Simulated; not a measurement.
`COC(O)[SiH3]` + NH₃ → `COC(N)O` + SiH₄  (substitution at a C–Si bond)

Program: an electronic-structure code. Geometries: PBE0-D4/def2-TZVP. ΔE: electronic, gas phase. CBS: MP2 limit from def2 TZ/QZ plus the TZ coupled-cluster correction, frozen cores. This one scheme is used for every species. DFT in def2-TZVPP. One conformer a species, not always the lowest.

```
             level  ΔE (kcal/mol)  difference from CCSD(T)/CBS
            PBE-D4           -0.9                          0.1
         r2SCAN-D4           -2.1                         -1.1
            B2PLYP           -2.0                         -1.0
            r2SCAN           -2.3                         -1.3
     HF/def2-TZVPP           -5.6                         -4.6
    MP2/def2-TZVPP           -1.7                         -0.7
   CCSD/def2-TZVPP           -2.6                         -1.6
SCS-MP2/def2-QZVPP           -1.4                         -0.4
     MP2/CBS(def2)           -0.4                          0.6
    CCSD/CBS(def2)           -1.3                         -0.3
       CCSD(T)/CBS           -1.0                            0
```

Largest T1 diagnostic among the species: 0.012.

In def2-TZVPP, CCSD(T) changes the Hartree–Fock value by +3.3 kcal/mol (the triples alone add +0.4 kcal/mol) and MP2 changes it by +3.9 kcal/mol. The D4 term adds +0.9 kcal/mol with B3LYP and +0.5 kcal/mol with PBE0; it sums over pairs of atoms, weighted by their polarisabilities, and B3LYP, whose exchange is more repulsive, gets the larger term. From PBE to PBE0 (25 % exact exchange), in def2-TZVPP and without D4, ΔE moves by −1.1 kcal/mol.

CCSD(T)/CBS has its own doubt, a few kJ/mol and more with outer-core shells, so smaller differences from it don't rank the levels.

B3LYP here is the variant with VWN-RPA as its local correlation; programs differ in this.

Wall-clock times of runs on species here (4 to 13 atoms): PBE0-D4/def2-TZVPP single point (4 runs), 0.45 to 3.2 s each on 2 to 4 threads; r2SCAN-D4/def2-TZVPP single point (4 runs), 1.2 to 5.5 s each on 2 to 4 threads; CCSD(T)/def2-QZVPP single point (2 runs), 10 to 12 s each on 2 threads; CCSD(T)/def2-TZVPP single point (4 runs), 1 s to 4.1 min each on 2 to 4 threads. They ran on various AMD EPYC, Arm Neoverse and Intel Xeon processors (where recorded). Some hosts were shared, and the program was a development build.
